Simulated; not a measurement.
Reactions of CH₆FGeNS, SMILES `N[CH2][GeH]([F])[SH]`.

Calculated with an electronic-structure code (gas phase, PBE0-D4/def2-TZVP geometries, no zero-point term in ΔE). CCSD(T)/CBS adds triple-zeta CCSD(T) − MP2 to the extrapolated MP2 energy (def2 sets, frozen cores). This one scheme is used for every species. For Ge outer-core shells are correlated without core-valence functions, which leaves a few kJ/mol of doubt a bond. Scalar relativity is left out up to krypton. Each species was taken in one conformer, which may not be the lowest.

Q: Order these by ΔE at CCSD(T)/CBS, lowest first. (An estimate is asked.)
A. `N[CH2][GeH]([F])[SH]` + CH₃OH → `C[O][GeH]([F])[SH]` + CH₃NH₂
B. `N[CH2][GeH]([F])[SH]` → CH₃NH₂ + `[F][Ge][SH]`
C. `N[CH2][GeH]([F])[SH]` + `C#CS` → `C#CSCN` + `[F][GeH2][SH]`
D. `N[CH2][GeH]([F])[SH]` → `[CH3][Ge]([NH2])([F])[SH]`
E. `N[CH2][GeH]([F])[SH]` + HCl → `[F][GeH]([SH])[Cl]` + CH₃NH₂
F. `N[CH2][GeH]([F])[SH]` + H₂ → `[F][GeH2][SH]` + CH₃NH₂

A: D (-1.22 eV), E (-0.86 eV), A (-0.56 eV), F (-0.28 eV), C (+0.07 eV), B (+0.33 eV).

Largest T1 diagnostic: 0.015, for `[F][Ge][SH]`.

Wall-clock times of runs on species here: PBE0-D4/def2-TZVP vibrational analysis (9 runs), 0.15 s to 2.4 min each. They ran on 2 to 4 threads of Arm Neoverse V1 (where recorded). Some shared hosts; development build.
